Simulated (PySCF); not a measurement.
These 3 structures share the formula C8H17N. Level of theory: PBE0-D3(BJ)/def2-SVP geometry optimisation, gas phase (PySCF 2.14.0). One conformer each; no zero-point energy, no entropy. No frequencies were run at this level. Point groups hold within 0.08 Å.

Task: Order them by energy at this level, lowest first, and give relative energies in kcal/mol.
A. `[CH3:1][CH2:2][CH2:3][N:4]1[CH2:5][CH2:6][CH2:7][CH2:8][CH2:9]1` with C1–C2–C3–N4 -173°, C2–C3–N4–C5 162°, C3–N4–C5–C6 -172°, N4–C5–C6–C7 -56°, C5–C6–C7–C8 53°, C6–C7–C8–C9 -53°
B. `[CH3:1][N:2]([CH3:3])[CH:4]1[CH2:5][CH2:6][CH2:7][CH2:8][CH2:9]1` with C1–N2–C4–C5 70°, N2–C4–C5–C6 174°, C4–C5–C6–C7 56°, C5–C6–C7–C8 -55°, C6–C7–C8–C9 55°
C. `[CH3:1][C:2]1([CH3:3])[CH2:4][CH2:5][CH2:6][CH2:7][NH:8][CH2:9]1` with C1–C2–C4–C5 159°, C2–C4–C5–C6 -86°, C4–C5–C6–C7 68°, C5–C6–C7–N8 -51°

Result: A (0.0), C (0.7), B (2.6).

Neighbours under 2.5 kcal/mol apart (CCCN1CCCCC1 and CC1(C)CCCCNC1; CC1(C)CCCCNC1 and CN(C)C1CCCCC1) can change places with a better method, another conformer or zero-point energy.

```tsv
SMILES	E (Eh)	E rel (kcal/mol)	dipole (D)	point group	A, B, C (MHz)
CCCN1CCCCC1	-369.15362	0.0	0.29	C1	3880, 814.5, 716.9
CC1(C)CCCCNC1	-369.15244	0.7	0.88	C1	2413, 1313, 1095
CN(C)C1CCCCC1	-369.14948	2.6	0.49	C1	2968, 1040, 933.2
```

Task: As an exercise, what shares would exp(−E/RT) give at 1000 K from these electronic energies alone (no entropy, no degeneracies)?

Result: RT = 1.987 kcal/mol: CCCN1CCCCC1 51.0 %, CC1(C)CCCCNC1 35.2 %, CN(C)C1CCCCC1 13.8 %.

Timing: 3 timed runs behind this (PBE0-D3(BJ)/def2-SVP geometry optimisation; inputs of 26 atoms) needed 90 s to 5.9 min of wall time each, on one thread of Arm Neoverse V2 (where recorded). Some hosts were shared, so the times are rough.
